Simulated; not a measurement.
Trial structure: W(O)2(OH), start shape: trigonal planar.

```xyz
5

W     -0.5759     0.0046    -0.0007
O     -1.4233    -1.4633    -0.0007
O     -1.4236     1.4729    -0.0007
O      1.2259     0.0046    -0.0007
H      2.1969    -0.0187     0.0029
```
Charge 0, spin multiplicity 2.

Q: Does this structure survive relaxation with PBE0/def2-TZVP with def2 ECPs, unrestricted, and what comes out?

A: After 23 energy evaluations the energy has fallen by 5.62 kcal/mol and the intended bonds are there, in a shape that is pyramidal, angles summing to 350°. The end point (C1): minimum.

Final geometry:
Distances (Å): W1–O2 1.705, W1–O3 1.706, W1–O4 1.881, O4–H5 0.959; angles (°): O2–W1–O3 111.8, O2–W1–O4 120.8, O3–W1–O4 117.3, W1–O4–H5 132.8.

At the end point <S²> = 0.76. Spin–orbit coupling is left out, which matters for heavy atoms. The multiplicity was held at 2; other spin states were not compared, and one may lie lower. Bonds are judged by distance (1.2 times the sum of covalent radii, 1.32 for bridging hydrogen, 1.5 where pieces are held stiffly; atoms across a flat four-ring of two O, N, S or halogen bridges, and doubly bridged s-block atoms, are not joined).
